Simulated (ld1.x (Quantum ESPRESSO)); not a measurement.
Pseudopotential generation for Tm (Z = 69): TM, PBEsol, fully relativistic.

Input for ld1.x (Quantum ESPRESSO) 7.5:

```
&input
   title='Tm', zed=69., rel=2, dft='PBESOL', iswitch=3,
   config='[Xe] 4f13 5d0 6s2 6p0', rel_dist='average',
   nld=7, rlderiv=2.45, eminld=-6.0, emaxld=5.0, deld=0.02
 /
 &inputp
   pseudotype=2, tm=.true., lloc=-1, rcloc=1.55,
   nlcc=.false.,
   file_pseudopw='Tm.UPF', file_wfcaegen='ae.wfc', file_wfcncgen='nc.wfc', file_beta='beta', file_chi='chi'
 /
4
5S  1  0   2.00   0.00  1.55  1.55  0.0
5P  2  1   6.00   0.00  2.25  2.25  0.0
5D  3  2   0.00   0.00  2.00  2.00  0.0
4F  4  3  13.00   0.00  1.05  1.05  0.0
 &test
   configts(1)='4f13 5s2 5p6 5d0 6s2 6p0'
 /
```

Command:

```bash
ld1.x < Tm.in > Tm.out
```

Resulting log (shortened: banner, matrices, multipoles, cross overlaps and the repeated all-electron block are left out):

```
Program LD1 v.7.5
 state nlj           4           3   2.5000000000000000       not converged
 state nlj           4           3   3.5000000000000000       not converged
 state nlj           4           3   2.5000000000000000       not converged
 state nlj           4           3   3.5000000000000000       not converged
 state nlj           5           2   1.5000000000000000       not converged
 state nlj           5           2   2.5000000000000000       not converged
 classical turning point too close to mesh           5           2           2
 classical turning point too close to mesh           5           2          -3
 classical turning point too close to mesh           6           1           1
 classical turning point too close to mesh           6           1          -2
 classical turning point too close to mesh           4           3           3
 classical turning point too close to mesh           4           3          -4
 classical turning point too close to mesh           5           2           2
 classical turning point too close to mesh           5           2          -3
     --------------------------- All-electron run ----------------------------

     Tm
     dirac relativistic calculation

     atomic number is 69.00
     dft =PBESOL   lsd =0 sic =0 latt =0  beta=0.20 tr2=1.0E-14
     Exchange-correlation= PBESOL
                           (   1   4  10   8   0   0   0)
     mesh =1269 r(mesh) = 101.07810 a.u. xmin = -7.00 dx = 0.01250
     1 Ry =  13.60569312 eV, c = 137.03599908

     n l j   nl                  e(Ry)          e(Ha)          e(eV)
     Spin orbit split results
     1 0 0.5 1S 1( 2.00)     -4350.8410     -2175.4205    -59196.2075
     2 0 0.5 2S 1( 2.00)      -733.6405      -366.8203     -9981.6875
     2 1 0.5 2P 1( 2.00)      -699.2849      -349.6424     -9514.2555
     2 1 1.5 2P 1( 4.00)      -627.2803      -313.6401     -8534.5828
     3 0 0.5 3S 1( 2.00)      -164.8598       -82.4299     -2243.0324
     3 1 0.5 3P 1( 2.00)      -149.7475       -74.8737     -2037.4179
     3 1 1.5 3P 1( 4.00)      -134.5452       -67.2726     -1830.5804
     4 0 0.5 4S 1( 2.00)       -32.4551       -16.2276      -441.5745
     4 1 0.5 4P 1( 2.00)       -26.3815       -13.1907      -358.9382
     4 1 1.5 4P 1( 4.00)       -22.9443       -11.4721      -312.1731
     3 2 1.5 3D 1( 4.00)      -108.7630       -54.3815     -1479.7956
     3 2 2.5 3D 1( 6.00)      -105.4397       -52.7199     -1434.5803
     5 0 0.5 5S 1( 2.00)        -3.9192        -1.9596       -53.3235
     5 1 0.5 5P 1( 2.00)        -2.2813        -1.1407       -31.0387
     5 1 1.5 5P 1( 4.00)        -1.8602        -0.9301       -25.3088
     4 2 1.5 4D 1( 4.00)       -12.9544        -6.4772      -176.2538
     4 2 2.5 4D 1( 6.00)       -12.3292        -6.1646      -167.7473
     4 3 2.5 4F 1( 5.57)        -0.2802        -0.1401        -3.8129
     4 3 3.5 4F 1( 7.43)        -0.1923        -0.0962        -2.6164
     5 2 1.5 5D 1( 0.00)        -0.0681        -0.0341        -0.9271
     5 2 2.5 5D 1( 0.00)        -0.0544        -0.0272        -0.7395
     6 0 0.5 6S 1( 2.00)        -0.2863        -0.1432        -3.8956
     6 1 0.5 6P 1( 0.00)        -0.0941        -0.0470        -1.2802
     6 1 1.5 6P 1( 0.00)        -0.0758        -0.0379        -1.0313
     Averaged results
     1 0     1S 1( 2.00)     -4350.8410     -2175.4205    -59196.2075
     2 0     2S 1( 2.00)      -733.6405      -366.8203     -9981.6875
     2 1     2P 1( 6.00)      -651.2818      -325.6409     -8861.1403
     3 0     3S 1( 2.00)      -164.8598       -82.4299     -2243.0324
     3 1     3P 1( 6.00)      -139.6126       -69.8063     -1899.5262
     4 0     4S 1( 2.00)       -32.4551       -16.2276      -441.5745
     4 1     4P 1( 6.00)       -24.0900       -12.0450      -327.7615
     3 2     3D 1(10.00)      -106.7690       -53.3845     -1452.6664
     5 0     5S 1( 2.00)        -3.9192        -1.9596       -53.3235
     5 1     5P 1( 6.00)        -2.0005        -1.0003       -27.2188
     4 2     4D 1(10.00)       -12.5793        -6.2896      -171.1499
     4 3     4F 1(13.00)        -0.2300        -0.1150        -3.1292
     5 2     5D 1( 0.00)        -0.0599        -0.0299        -0.8145
     6 0     6S 1( 2.00)        -0.2863        -0.1432        -3.8956
     6 1     6P 1( 0.00)        -0.0819        -0.0409        -1.1143

     final scf error:  9.0E-15 reached in  31 iterations

     Etot =  -27155.753227 Ry,  -13577.876614 Ha, -369472.844931 eV

     Ekin =   30073.588677 Ry,   15036.794338 Ha,  409172.018645 eV
     Encl =  -67328.529440 Ry,  -33664.264720 Ha, -916051.309981 eV
     Eh   =   10664.310273 Ry,    5332.155137 Ha,  145095.332944 eV
     Exc  =    -565.122737 Ry,    -282.561369 Ha,   -7688.886539 eV

     normalization and overlap integrals

     s(1S/1S) =  1.000000  <r> =   0.0200  <r2> =    0.0005  r(max) =   0.0126
     s(2S/2S) =  1.000000  <r> =   0.0843  <r2> =    0.0085  r(max) =   0.0718
     s(2P/2P) =  1.000000  <r> =   0.0701  <r2> =    0.0061  r(max) =   0.0545
     s(2P/2P) =  1.000000  <r> =   0.0775  <r2> =    0.0073  r(max) =   0.0603
     s(3S/3S) =  1.000000  <r> =   0.2206  <r2> =    0.0557  r(max) =   0.2026
     s(3P/3P) =  1.000000  <r> =   0.2103  <r2> =    0.0515  r(max) =   0.1903
     s(3P/3P) =  1.000000  <r> =   0.2242  <r2> =    0.0583  r(max) =   0.2051
     s(4S/4S) =  1.000000  <r> =   0.4978  <r2> =    0.2801  r(max) =   0.4623
     s(4P/4P) =  1.000000  <r> =   0.5062  <r2> =    0.2921  r(max) =   0.4681
     s(4P/4P) =  1.000000  <r> =   0.5383  <r2> =    0.3300  r(max) =   0.4921
     s(3D/3D) =  1.000000  <r> =   0.1973  <r2> =    0.0458  r(max) =   0.1618
     s(3D/3D) =  1.000000  <r> =   0.2016  <r2> =    0.0477  r(max) =   0.1638
     s(5S/5S) =  1.000000  <r> =   1.2310  <r2> =    1.7096  r(max) =   1.0952
     s(5P/5P) =  1.000000  <r> =   1.3932  <r2> =    2.2160  r(max) =   1.1953
     s(5P/5P) =  1.000000  <r> =   1.5107  <r2> =    2.6112  r(max) =   1.2884
     s(4D/4D) =  1.000000  <r> =   0.5652  <r2> =    0.3714  r(max) =   0.4983
     s(4D/4D) =  1.000000  <r> =   0.5766  <r2> =    0.3864  r(max) =   0.5045
     s(4F/4F) =  1.000000  <r> =   0.7983  <r2> =    0.8913  r(max) =   0.4921
     s(4F/4F) =  1.000000  <r> =   0.8235  <r2> =    0.9690  r(max) =   0.4983
     s(5D/5D) =  1.000000  <r> =   3.5587  <r2> =   16.7399  r(max) =   2.0460
     s(5D/5D) =  1.000000  <r> =   3.8224  <r2> =   19.3999  r(max) =   2.1509
     s(6S/6S) =  1.000000  <r> =   3.9539  <r2> =   17.8535  r(max) =   3.3314
     s(6P/6P) =  1.000000  <r> =   5.4847  <r2> =   34.9783  r(max) =   4.4411
     s(6P/6P) =  1.000000  <r> =   5.9461  <r2> =   41.1458  r(max) =   4.7870

     ------------------------ End of All-electron run ------------------------

     --------------------- Generating NC pseudopotential ---------------------

      Generating local potential from pseudized AE potential:
      Matching radius rcloc =   1.5500

      Local pseudo, rcloc= 1.554 Estimated cut-off energy=    10.35 Ry

     Fully relativistic calculation: |psi|^2

     Wfc 5S LC norm =  0.99968748 SC norm =  0.00031235 missing  0.00000016

     Wfc 5P LC norm =  0.99975733 SC norm =  0.00024248 missing  0.00000019

     Wfc 5P LC norm =  0.99979283 SC norm =  0.00020605 missing  0.00000112

     Wfc 5D LC norm =  0.99995566 SC norm =  0.00004363 missing  0.00000072

     Wfc 5D LC norm =  0.99996135 SC norm =  0.00003245 missing  0.00000620

     Wfc 4F LC norm =  0.99932733 SC norm =  0.00067266 missing  0.00000000

     Wfc 4F LC norm =  0.99934778 SC norm =  0.00065174 missing  0.00000047

      Wfc   5S  rcut= 1.554  Using Troullier-Martins method

      Wfc   5P  rcut= 2.261  Using Troullier-Martins method

      Wfc   5P  rcut= 2.261  Using Troullier-Martins method

      Wfc   5D  rcut= 1.995  Using Troullier-Martins method

      Wfc   5D  rcut= 1.995  Using Troullier-Martins method

      Wfc   4F  rcut= 1.042  Using Troullier-Martins method

      Wfc   4F  rcut= 1.042  Using Troullier-Martins method

     ------------------- End of pseudopotential generation -------------------

 state nlj           4           3   2.5000000000000000       not converged
 state nlj           4           3   3.5000000000000000       not converged
 state nlj           4           3   2.5000000000000000       not converged
 state nlj           4           3   3.5000000000000000       not converged
 state nlj           5           2   1.5000000000000000       not converged
 state nlj           5           2   2.5000000000000000       not converged
 classical turning point too close to mesh           5           2           2
 classical turning point too close to mesh           5           2          -3
 classical turning point too close to mesh           6           1           1
 classical turning point too close to mesh           6           1          -2
 classical turning point too close to mesh           4           3           3
 classical turning point too close to mesh           4           3          -4
 classical turning point too close to mesh           5           2           2
 classical turning point too close to mesh           5           2          -3
     Computing logarithmic derivative in   2.45264
     Message from routine run_pseudo:
     Warning: convergence not achieved
     Computing logarithmic derivative in   2.45264
     Computing the partial wave expansion
     R is outside the sphere for l=    0 j= 0.50
     R is outside the sphere for l=    1 j= 0.50
     R is outside the sphere for l=    1 j= 1.50
     R is outside the sphere for l=    2 j= 1.50
     R is outside the sphere for l=    2 j= 2.50
     R is outside the sphere for l=    3 j= 2.50
     R is outside the sphere for l=    3 j= 3.50

     ---------------------- Testing the pseudopotential ----------------------

     Tm
     dirac relativistic calculation

     atomic number is 69.00   valence charge is 23.00
     dft =PBESOL   lsd =0 sic =0 latt =0  beta=0.20 tr2=1.0E-14
     mesh =1269 r(mesh) = 101.07810 xmin = -7.00 dx = 0.01250

     n l  j  nl             e AE (Ry)       e PS (Ry)    De AE-PS (Ry)
     4 3 2.5 4F   1( 5.57)       -0.28024       -0.28011       -0.00013
     4 3 3.5 4F   1( 7.43)       -0.19230       -0.19234        0.00004
     1 0 0.5 5S   1( 2.00)       -3.91920       -3.91922        0.00001
     2 1 0.5 5P   1( 2.00)       -2.28130       -2.28130       -0.00000
     2 1 1.5 5P   1( 4.00)       -1.86016       -1.86016        0.00000
     3 2 1.5 5D   1( 0.00)       -0.06814       -0.06813       -0.00001
     3 2 2.5 5D   1( 0.00)       -0.05435       -0.05435        0.00000
     2 0 0.5 6S   1( 2.00)       -0.28632       -0.29493        0.00860  !
     3 1 0.5 6P   1( 0.00)       -0.09409       -0.09620        0.00211
     3 1 1.5 6P   1( 0.00)       -0.07580       -0.07736        0.00156

     eps = 2.1E-12  iter =201

     Etot =  -27155.753227 Ry,  -13577.876614 Ha, -369472.844931 eV
     Etotps =  -429.125469 Ry,    -214.562735 Ha,   -5838.549448 eV

     Ekin =     522.919944 Ry,     261.459972 Ha,    7114.688281 eV
     Encl =   -1009.861924 Ry,    -504.930962 Ha,  -13739.871438 eV
     Ehrt =     418.046699 Ry,     209.023350 Ha,    5687.815103 eV
     Ecxc =     -39.677371 Ry,     -19.838685 Ha,    -539.838129 eV
     Epseu=    -320.552818 Ry,    -160.276409 Ha,   -4361.343266 eV

     ---------------------- End of pseudopotential test ----------------------
```

Generation and configuration tests took about 6.6 s on one core of a shared server CPU.
